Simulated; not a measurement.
Input:

Input:
```yaml
crystal:
  periodic: [false, false, false]
  atoms:
    - {symbol: B, position_ang: [0.30627074, 0.13668834, -0.50836294]}
    - {symbol: H, position_ang: [-0.33648170, -0.13578867, 0.44202787]}
basis:
  gaussian:
    orbitals: def2-TZVP
hamiltonian:
  xc: b3lyp
  dispersion: d3bj
total_charge: -1
magnetization: {spin_polarized: true, initial_magnetization: 1}
relax: {f_tol: 0.002, max_steps: 150}
```

Q: Predict the final energy.

A: -25.30478 Eh (B3LYP-D3(BJ)/def2-TZVP). The basis has 37 functions.
